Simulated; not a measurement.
Gas-phase electronic energies from the program, PBE0-D4/def2-TZVP geometries. CCSD(T)/CBS is the MP2 limit (def2-TZVPP, def2-QZVPP) plus CCSD(T) − MP2 in def2-TZVPP, frozen cores. This one scheme is used for every species. DFT in def2-TZVPP. B3LYP here is the variant with VWN-RPA as its local correlation; programs differ in this. For Ge outer-core shells are correlated without core-valence functions, which leaves a few kJ/mol of doubt a bond. Scalar relativity is left out up to krypton. One conformer a species, not always the lowest.

Consider the substitution at a C–C bond: `[SiH3]C[CH2][GeH3]` + `N[SiH3]` → `[SiH3]N[CH2][GeH3]` + `C[SiH3]`.

```csv
level,ΔE (kcal/mol),difference from CCSD(T)/CBS
PBE-D4,6.7,-1.5
r2SCAN-D4,7.1,-1.1
PBE0-D4,7.2,-1.0
B3LYP-D4,6.4,-1.8
ωB97X-V,7.0,-1.2
ωB97M-V,7.4,-0.8
B2PLYP,7.0,-1.2
PBE,6.6,-1.6
r2SCAN,7.1,-1.1
PBE0,7.1,-1.1
B3LYP,6.2,-2.0
HF/def2-TZVPP,6.8,-1.4
MP2/def2-TZVPP,8.5,0.3
SCS-MP2/def2-TZVPP,7.9,-0.3
CCSD/def2-TZVPP,7.7,-0.5
CCSD(T)/def2-TZVPP,7.8,-0.4
HF/def2-QZVPP,6.7,-1.5
MP2/def2-QZVPP,8.7,0.5
SCS-MP2/def2-QZVPP,8.1,-0.1
HF/CBS(def2),6.7,-1.5
MP2/CBS(def2),8.9,0.7
CCSD/CBS(def2),8.2,0.0
CCSD(T)/CBS,8.2,0
```

Largest T1 diagnostic among the species: 0.011.

In def2-TZVPP, CCSD(T) changes the Hartree–Fock value by +1.0 kcal/mol (the triples alone add +0.1 kcal/mol) and MP2 changes it by +1.7 kcal/mol.

CCSD(T)/CBS has its own doubt, a few kJ/mol and more with outer-core shells, so smaller differences from it don't rank the levels.

Wall times of runs on species here (7 to 14 atoms): PBE0-D4/def2-TZVPP single point (4 runs), 0.6 to 4.4 s each on 2 to 4 threads, plus one NVIDIA H100 GPU for one of the runs; CCSD(T)/def2-QZVPP single point, 49 s on 4 threads. They ran on various AMD EPYC and Arm Neoverse processors. The hosts and some GPUs were shared, and the program was a development build.
